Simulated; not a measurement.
Reactions of CH$_{8}$GeOSi, SMILES `C[SiH2][O][GeH3]`.

Calculated with an electronic-structure code (gas phase, PBE0-D4/def2-TZVP geometries, no zero-point term in ΔE). CCSD(T)/CBS is the MP2 limit (def2-TZVPP, def2-QZVPP) plus CCSD(T) − MP2 in def2-TZVPP, frozen cores. This one scheme is used for every species, atoms too. DFT in def2-TZVPP. B3LYP here is the variant with VWN-RPA as its local correlation; programs differ in this. No spin–orbit coupling; open shells (•) take unrestricted orbitals. Spin–orbit coupling would lower the free atoms: a little for C, O, Si; clearly for Ge. For Ge outer-core shells are correlated without core-valence functions, so the limit isn't a true one: a few kJ/mol of doubt a bond, and 10 to 20 or more in all where bonds break to atoms. Scalar relativity is left out up to krypton. Each species was taken in one conformer, which may not be the lowest.

```json
{"reaction": "`C[SiH2][O][GeH3]` + `[F][GeH2][Cl]` → `[F][GeH]([Cl])[GeH3]` + `C[SiH2]O`", "CCSD(T)/CBS(def2) (eV)": "?"}
{"reaction": "`C[SiH2][O][GeH3]` + `NC=O` → `O=C[NH][GeH3]` + `C[SiH2]O`", "CCSD(T)/CBS(def2) (eV)": "?"}
{"reaction": "`C[SiH2][O][GeH3]` + H–F → `F[SiH2][O][GeH3]` + CH₄", "CCSD(T)/CBS(def2) (eV)": "-1.61"}
{"reaction": "`C[SiH2][O][GeH3]` + `BS[SiH2]C` → `BS[SiH2][SiH2]C` + `C[O][GeH3]`", "CCSD(T)/CBS(def2) (eV)": "2.16"}
{"reaction": "`C[SiH2][O][GeH3]` + HCl → `Cl[SiH2][O][GeH3]` + CH₄", "CCSD(T)/CBS(def2) (eV)": "-1.18"}
{"reaction": "`C[SiH2][O][GeH3]` → `[OH][GeH3]` + `C[SiH]`", "CCSD(T)/CBS(def2) (eV)": "3.57"}
{"reaction": "`C[SiH2][O][GeH3]` → C• + Ge• + 8 H• + O• + Si•", "CCSD(T)/CBS(def2) (eV)": "41.77"}
{"reaction": "`C[SiH2][O][GeH3]` → `CO[SiH2][GeH3]`", "CCSD(T)/CBS(def2) (eV)": "1.33"}
{"reaction": "`C[SiH2][O][GeH3]` + `SS` → `C[SiH2]SS` + `[OH][GeH3]`", "CCSD(T)/CBS(def2) (eV)": "?"}
{"reaction": "`C[SiH2][O][GeH3]` → `[CH2]` (triplet) + `[SiH3][O][GeH3]`", "CCSD(T)/CBS(def2) (eV)": "5.03"}
```

Question: Fill in the missing values. (An estimate is asked.)

Answer: The calculation gave: `C[SiH2][O][GeH3]` + `[F][GeH2][Cl]` → `[F][GeH]([Cl])[GeH3]` + `C[SiH2]O`: +0.04 eV; `C[SiH2][O][GeH3]` + `NC=O` → `O=C[NH][GeH3]` + `C[SiH2]O`: +0.21 eV; `C[SiH2][O][GeH3]` + `SS` → `C[SiH2]SS` + `[OH][GeH3]`: +0.47 eV.

Largest T1 diagnostic: 0.016, for `NC=O`.

Wall-clock times of runs on species here (2 to 14 atoms): PBE0-D4/def2-TZVPP single point (21 runs), 0.15 to 7.5 s each on 2 to 4 threads; PBE0-D4/def2-TZVP relaxation (21 runs), 0.65 s to 5.7 min each on 2 to 4 threads; MP2/def2-QZVPP single point (12 runs), 8.1 to 39 s each on 2 to 4 threads, plus one NVIDIA H100 GPU for one of the runs; PBE0-D4/def2-TZVP vibrational analysis (20 runs), 1.2 s to 7.6 min each on 2 to 4 threads. They ran on various AMD EPYC, Arm Neoverse and Intel Xeon processors (where recorded). Some hosts and some GPUs were shared, so the times are rough. The program was a development build.
